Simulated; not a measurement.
Results of a calculation; reference values are marked as such.
Species: N+. Configuration: [He] 2s2 2p2 (the NIST ground configuration). Code: a radial shooting solver on a logarithmic mesh with Libxc functionals. Model: scalar-relativistic Kohn-Sham, PBEsol, spin-polarised, spherical densities, finite nucleus; open shells are filled with parallel spins first; Fermi nuclear charge, rms radius 2.5582 fm.

Local quantities along the radius. ELF = 1/(1 + alpha^2) is the electron localisation function; alpha = (tau - tau_W)/tau_unif compares the Pauli kinetic energy density with that of the uniform gas (summed over spins). tau is taken from the large components.

```
   r/bohr * ELF (the largest magnitude, 1, reaches the edge; | marks zero)
 0.007978 |                                                      *
 0.009822 |                                                      *
  0.01209 |                                                      *
  0.01489 |                                                      *
  0.01833 |                                                      *
  0.02257 |                                                      *
  0.02779 |                                                      *
  0.03421 |                                                      *
  0.04179 |                                                      *
  0.05145 |                                                      *
  0.06335 |                                                      *
  0.07799 |                                                      *
  0.09603 |                                                      *
   0.1182 |                                                      *
   0.1456 |                                                      *
   0.1792 |                                                      *
   0.2207 |                                                     *
   0.2717 |                                               *
   0.3345 |                         *
   0.4118 |       *
   0.5071 |     *
   0.6243 |               *
   0.7686 |                                    *
   0.9464 |                                              *
    1.156 |                                                *
    1.423 |                                                *
    1.752 |                                            *
    2.157 |                                   *
    2.656 |                  *
     3.27 |    *
    4.026 |*
    4.957 *
```

On this mesh the ELF has minima near r = 0.46 bohr, which separate the shells, and maxima near 1.2 (0.89).

Self-consistent cycle (total energy in hartree, residual of the potential): 1: -53.735456, 1e+00; 2: -53.783971, 6e-01; 3: -53.812884, 4e-02; 4: -53.813087, 2e-02; 5: -53.813112, 3e-03; 6: -53.813115, 4e-05; 7: -53.813115, 7e-06; 8: -53.813115, 3e-06; 9: -53.813115, 1e-07; 10: -53.813115, 7e-08; 11: -53.813115, 4e-08; 12: -53.813115, 9e-09; 13: -53.813115, 2e-10.

Timing: the calculation behind this took 0.09 s on one thread (processor not recorded).
